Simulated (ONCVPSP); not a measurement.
## Plane-wave convergence, ONCV potential for Pu (Z = 94)

| Property | Result |
| --- | --- |
| Element | plutonium |
| Generator | ONCVPSP 4.0.1 |
| Type | optimised norm-conserving Vanderbilt (ONCV) |
| Functional | LDA (Perdew-Wang 92) |
| Relativity | fully relativistic |
| Frozen core | [Xe] 4f14 5d10 |
| Valence charge | 16 |
| Reference configuration | 5f6 6s2 6p6 7s1 7p1 |
| Partial waves | 6s+7s: rc 2.70 bohr, ncon 4, nbas 8, qcut 4.5 1/bohr, 2 projectors; 6p+7p: rc 2.70 bohr, ncon 4, nbas 7, qcut 5.9 1/bohr, 2 projectors; d scattering state at 0.02 Ha: rc 2.15 bohr, ncon 4, nbas 7, qcut 4.3 1/bohr, 2 projectors, debl 1.7 Ha; 5f: rc 1.80 bohr, ncon 4, nbas 8, qcut 9.7 1/bohr, 1 projector |
| Local potential | polynomial inside 1.60 bohr (lpopt 2, dvloc0 2 Ha) |
| Core correction | Teter function, fcfact 5.5, rcfact 1.3 |

Open shells are filled in proportion to 2j + 1.

In the d channel the program set the typed energies aside and used 0.050, 1.750 Ha (j = l + 1/2; the other j can differ).

Task: For each optimised wave give the share of its norm inside rc, the residual kinetic energy above qcut (Ha) and the cutoffs (Ha) for errors of 10, 1, 0.1 and 0.01 mHa per electron.

Result:

```csv
wave,norm inside rc,residual KE,10 mHa,1 mHa,0.1 mHa,0.01 mHa
6s,0.989,1.4e-06,2.5,5.1,7.6,9.0
7s,0.159,8.8e-06,2.3,6.2,8.4,10.1
6p j=3/2,0.904,4.7e-08,3.6,8.4,11.1,13.1
7p j=3/2,0.032,7.9e-09,2.3,3.9,9.5,12.3
6p j=1/2,0.965,2.6e-08,5.1,6.6,7.9,9.6
7p j=1/2,0.053,2.1e-08,3.4,5.0,6.9,11.8
d projector 1 j=5/2,0.046,2.6e-05,2.4,3.8,5.5,15.5
d projector 2 j=5/2,0.126,5.9e-04,4.8,6.0,42.2,51.7
d projector 1 j=3/2,0.244,1.1e-04,3.6,5.1,9.4,30.9
d projector 2 j=3/2,0.125,3.9e-04,5.0,6.1,26.4,49.2
5f j=7/2,0.759,2.1e-06,30.9,36.4,40.9,44.1
5f j=5/2,0.786,1.9e-06,31.3,36.7,41.1,44.3
```

The occupied waves need 37 Ha and 41 Ha for 1 and 0.1 mHa. 1 of 4 tests not solved or not reliable.

Cost: the ONCVPSP run behind this took 10 s (wall time) on one thread (processor not recorded).
